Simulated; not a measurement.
All-electron atom: Pa IV in [Hg] 5f2 6p5.75 6d0.25 (fractional occupations, a model configuration).

Calculated with a radial shooting solver on a logarithmic mesh with Libxc functionals: Dirac Kohn-Sham, PW91, spin-unpolarised, spherical densities, finite nucleus; open shells fill j = l - 1/2 first; Fermi nuclear charge, rms radius 5.6995 fm.

Energy parts (eV):
total: -742521.37
kinetic: 902907.63
electron-nucleus: -1908275.54
Hartree: 275650.65
exchange-correlation: -12804.11

Orbitals (lengths in bohr, moments of r in powers of bohr; <r^-3> diverges for s and p1/2; r(max) is where P^2 peaks; r(90%) holds 90 % of the orbital's charge):
1s1/2: occ. 2; eigenvalue (eV) -112659.7; r(max) 0.008290; r(90%) 0.0257
2s1/2: occ. 2; eigenvalue (eV) -20973.34; r(max) 0.04938; r(90%) 0.0909
2p1/2: occ. 2; eigenvalue (eV) -20237.99; r(max) 0.03532; r(90%) 0.0788
2p3/2: occ. 4; eigenvalue (eV) -16612.17; r(max) 0.04412; r(90%) 0.0922; <r^-3> 33960
3s1/2: occ. 2; eigenvalue (eV) -5290.602; r(max) 0.1393; r(90%) 0.221
3p1/2: occ. 2; eigenvalue (eV) -4951.803; r(max) 0.1290; r(90%) 0.213
3p3/2: occ. 4; eigenvalue (eV) -4118.916; r(max) 0.1465; r(90%) 0.238; <r^-3> 8383
3d3/2: occ. 4; eigenvalue (eV) -3572.487; r(max) 0.1128; r(90%) 0.213; <r^-3> 1490
3d5/2: occ. 6; eigenvalue (eV) -3402.468; r(max) 0.1174; r(90%) 0.220; <r^-3> 1154
4s1/2: occ. 2; eigenvalue (eV) -1354.347; r(max) 0.3103; r(90%) 0.467
4p1/2: occ. 2; eigenvalue (eV) -1201.354; r(max) 0.3062; r(90%) 0.470
4p3/2: occ. 4; eigenvalue (eV) -985.4451; r(max) 0.3403; r(90%) 0.521; <r^-3> 2196
4d3/2: occ. 4; eigenvalue (eV) -739.0541; r(max) 0.3284; r(90%) 0.531; <r^-3> 364.9
4d5/2: occ. 6; eigenvalue (eV) -699.2143; r(max) 0.3382; r(90%) 0.546; <r^-3> 275.1
4f5/2: occ. 6; eigenvalue (eV) -375.7163; r(max) 0.2887; r(90%) 0.559; <r^-3> 67.26
4f7/2: occ. 8; eigenvalue (eV) -365.4473; r(max) 0.2930; r(90%) 0.567; <r^-3> 63.03
5s1/2: occ. 2; eigenvalue (eV) -315.5120; r(max) 0.6476; r(90%) 0.965
5p1/2: occ. 2; eigenvalue (eV) -256.5690; r(max) 0.6671; r(90%) 1.01
5p3/2: occ. 4; eigenvalue (eV) -206.3159; r(max) 0.7389; r(90%) 1.13; <r^-3> 509.0
5d3/2: occ. 4; eigenvalue (eV) -119.7172; r(max) 0.8026; r(90%) 1.30; <r^-3> 69.10
5d5/2: occ. 6; eigenvalue (eV) -112.3072; r(max) 0.8265; r(90%) 1.34; <r^-3> 51.38
5f5/2: occ. 2; eigenvalue (eV) -24.9378; r(max) 1.099; r(90%) 2.36; <r^-3> 5.254
5f7/2: occ. 0; eigenvalue (eV) -24.1818; r(max) 1.121; r(90%) 2.42; <r^-3> 4.804
6s1/2: occ. 2; eigenvalue (eV) -67.9410; r(max) 1.386; r(90%) 2.13
6p1/2: occ. 2; eigenvalue (eV) -50.9025; r(max) 1.513; r(90%) 2.39
6p3/2: occ. 3.75; eigenvalue (eV) -42.4173; r(max) 1.699; r(90%) 2.69; <r^-3> 83.87
6d3/2: occ. 0.25; eigenvalue (eV) -22.6334; r(max) 2.208; r(90%) 3.77; <r^-3> 7.298
6d5/2: occ. 0; eigenvalue (eV) -21.8573; r(max) 2.283; r(90%) 3.89; <r^-3> 5.400

The highest occupied level is 6d3/2 at -22.633 eV. The configuration is held as typed, so some empty levels lie below it. The density falls to 0.001 e/bohr^3 at r = 3.71 bohr. Summed over all electrons, <r^2> = 52.91 bohr^2, which gives a Langevin (diamagnetic) susceptibility term of -41.9 x 10^-6 cm^3/mol.

Timing: the calculation behind this needed 0.31 s on one thread (processor not recorded).
